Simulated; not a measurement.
Consider the cleavage of the Si–Si bond: `O[SiH2][SiH]([SiH3])S` + `NC(O)O` → `NC(O)O[SiH3]` + `O[SiH2][SiH2]S`.

Gas-phase electronic energies from the program, PBE0-D4/def2-TZVP geometries. CCSD(T)/CBS adds triple-zeta CCSD(T) − MP2 to the extrapolated MP2 energy (def2 sets, frozen cores). Functionals use def2-TZVPP. B3LYP here is the variant with VWN-RPA as its local correlation; programs differ in this. One conformer a species, not always the lowest.

`O[SiH2][SiH]([SiH3])S`:

Cartesian coordinates in Å:
```
O -0.287 -0.412 2.701
Si 0.073 0.672 1.501
Si -0.640 -0.379 -0.461
Si 0.417 0.498 -2.353
S -0.039 -2.434 -0.286
H 0.007 -0.213 3.591
H -0.613 1.978 1.725
H 1.539 0.942 1.449
H -2.117 -0.248 -0.616
H 0.098 -0.317 -3.556
H -0.050 1.892 -2.581
H 1.889 0.507 -2.150
H -0.278 -2.488 1.037
```

`NC(O)O`:

Cartesian coordinates in Å:
```
N 0.844 -0.296 -0.759
C -0.159 0.263 0.095
O 0.199 -0.138 1.386
O -1.415 -0.196 -0.283
H 1.766 -0.155 -0.367
H 0.804 0.123 -1.679
H -0.246 1.360 0.053
H -0.480 0.186 1.984
H -1.313 -1.146 -0.431
```

`NC(O)O[SiH3]`:

Z-matrix (Å, degrees):
```
C
O 1 1.400
O 1 1.396 2 106.4
N 1 1.422 2 109.9 3 -122.7
H 1 1.101 2 110.7 3 117.9
H 2 0.962 1 107.3 3 169.1
Si 3 1.657 1 123.0 2 40.8
H 4 1.014 1 109.5 2 68.9
H 4 1.012 1 110.9 2 -171.4
H 7 1.483 3 104.7 1 164.3
H 7 1.483 3 112.8 1 -76.9
H 7 1.488 3 110.4 1 46.0
```

`O[SiH2][SiH2]S`:

Z-matrix (Å, degrees):
```
Si
Si 1 2.345
O 1 1.650 2 106.5
H 1 1.493 2 108.3 3 -120.4
H 1 1.484 2 114.3 3 118.6
S 2 2.160 1 104.3 3 40.1
H 2 1.486 1 112.9 3 -71.2
H 2 1.488 1 115.3 3 162.4
H 3 0.962 1 114.8 2 -30.8
H 6 1.345 2 94.9 1 62.7
```

```tsv
level	ΔE (kcal/mol)
PBE-D4	-12.7
r2SCAN-D4	-17.0
B3LYP-D4	-18.0
ωB97X-V	-17.9
PBE0	-14.3
HF/def2-QZVPP	-24.0
SCS-MP2/def2-QZVPP	-20.4
HF/CBS(def2)	-24.1
```

Task: What does CCSD(T)/CBS give? (Best estimate.)

Result: The calculation gave: -17.8 kcal/mol. The listed levels differ from it by 5.1, 0.8, -0.2, -0.1, 3.5, -6.2, -2.6, -6.3 kcal/mol.

Largest T1 diagnostic among the species: 0.013.

From PBE to PBE0 (25 % exact exchange), in def2-TZVPP and without D4, ΔE moves by −1.2 kcal/mol. In def2-TZVPP, CCSD(T) changes the Hartree–Fock value by +5.7 kcal/mol (the triples alone add +0.7 kcal/mol) and MP2 changes it by +4.4 kcal/mol.

CCSD(T)/CBS has its own doubt, a few kJ/mol and more with outer-core shells, so smaller differences from it don't rank the levels.

Wall-clock times of runs on species here (9 to 13 atoms): PBE-D4/def2-TZVPP single point (4 runs), 2.1 to 4.1 s each; B3LYP-D4/def2-TZVPP single point (4 runs), 2.9 to 9.5 s each; r2SCAN-D4/def2-TZVPP single point (4 runs), 4 to 8 s each; MP2/def2-QZVPP single point (4 runs), 16 to 41 s each; PBE0-D4/def2-TZVP relaxation (4 runs), 20 to 68 s each; CCSD(T)/def2-TZVPP single point (4 runs), 67 s to 16 min each. They ran on 2 to 4 threads of Arm Neoverse V1 or Arm Neoverse V2. The hosts were shared with other jobs. The program was a development build.
